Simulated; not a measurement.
One composition, many first guesses: Al(O)H. Multiplicity 1 throughout.

Method: frozen-core CCSD(T)/def2-TZVP, restricted.

```
      start  first stationary point     final structure  point group  ΔE (kcal/mol)
-  --------  ----------------------  ------------------  -----------  -------------
A   bent 90                 minimum  same bonds, linear          C∞v            0.0
B  bent 150                 minimum  same bonds, linear          C∞v            0.0
C  bent 120                 minimum  same bonds, linear          C∞v            0.0
D    linear                 minimum  same bonds, linear          C∞v            0.0
```

ΔE is the electronic energy of the final structure above the lowest one found. Bonds are judged by distance (1.2 times the sum of covalent radii, 1.32 for bridging hydrogen, 1.5 where pieces are held stiffly; atoms across a flat four-ring of two O, N, S or halogen bridges, and doubly bridged s-block atoms, are not joined). These are local relaxations, not a global search.
The T1 diagnostic is 0.031, a warning sign for a single-reference method.
